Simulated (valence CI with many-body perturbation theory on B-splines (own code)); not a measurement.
Results of a calculation; reference values are marked as such.
# Hyperfine factors and g values of Bh³⁶⁺

Level of theory: configuration interaction combined with many-body perturbation theory (CI+MBPT): three valence electrons over a frozen Dirac-Fock core [Xe] 4f14, a basis of 9 s, 9 p, 10 d, 8 f, 5 g, 3 h, 1 i functions for each j, with the one-electron correlation potential Σ1, the two-electron term Σ2, the three-electron term Σ3, Breit, model QED; selected CI, second order for the rest (own B-spline code, finite nucleus).

No measured spectrum was set against this ion. As an estimate, large intervals hold to a few tenths of a per cent, small ones and those within an open d or f shell to about a per cent. Only levels of the ground parity were solved; by the run's estimate the other parity begins above the list, which can be wrong where configurations are misplaced.

A/g_I is the dipole constant over the nuclear g factor μ/I (μ in nuclear magnetons, uniformly magnetised nucleus), B/Q the quadrupole constant per barn. Both hold the static response of the core; the bare values leave it out. Large factors of s and p1/2 electrons are usually good to 5 to 10 %; those of open d and f shells near neutrality can be off by tens of per cent, and small factors of p3/2, d and f electrons come from cancelling terms and can be off by a factor of two or in sign, in half-filled shells by more. B is blank for J = 1/2, where it vanishes, and for nearly pure S terms. Energies count from the lowest level.

Levels are named by their leading jj configuration (3d3/2^4 stands for four electrons in 3d with j = 3/2), which in mixed levels can hold well under half, so a name can repeat and another be missing. Letters in brackets count levels of one name in rising energy.

```tsv
Level	E (cm⁻¹)	g	A/g_I (MHz)	A/g_I bare	B/Q (MHz/b)	B/Q bare
(5d3/2^3) J=3/2	0	0.748	31700	30700	-25200	-23400
(5d3/2^2 5d5/2) J=5/2 [a]	224060	1.062	15700	17000	-13900	-13100
(5d3/2^2 5d5/2) J=3/2	236740	1.166	11200	13500	-3190	-2890
(5d3/2^2 5d5/2) J=9/2	249970	1.032	18200	19500	24800	22100
(5d3/2^2 5d5/2) J=1/2	250100	1.795	-22000	-15400		
(5d3/2^2 5d5/2) J=7/2	250130	1.038	17600	18900	9880	8730
(5d3/2^2 5d5/2) J=5/2 [b]	306120	1.219	8620	11300	40500	36700
(5d3/2 5d5/2^2) J=7/2 [a]	469610	1.138	11400	13100	-5320	-5050
(5d3/2 5d5/2^2) J=9/2	482660	1.135	12400	14300	4600	3670
(5d3/2 5d5/2^2) J=3/2 [a]	491720	1.107	14500	16400	-22400	-20400
(5d3/2 5d5/2^2) J=1/2	498840	1.535	-12000	-8080		
(5d3/2 5d5/2^2) J=5/2 [a]	499980	1.329	315	3180	25500	23300
(5d3/2 5d5/2^2) J=11/2	505480	1.087	14800	16300	47800	43800
(5d3/2 5d5/2^2) J=5/2 [b]	524000	1.081	16100	17800	-9320	-8520
(5d3/2 5d5/2^2) J=7/2 [b]	524250	1.083	15500	17100	10500	9940
(5d3/2 5d5/2^2) J=3/2 [b]	571970	0.861	28200	28500	32200	29600
(5d5/2^3) J=9/2	727930	1.176	9210	11200	2050	1930
(5d5/2^3) J=3/2	757340	1.166	9520	11400	885	823
(5d5/2^3) J=5/2	781830	1.178	9210	11200	1850	1740
```

Timing: the calculation behind this took 66 s of wall time on one thread of Arm Neoverse V2. The host was shared with other jobs, which can slow a run.
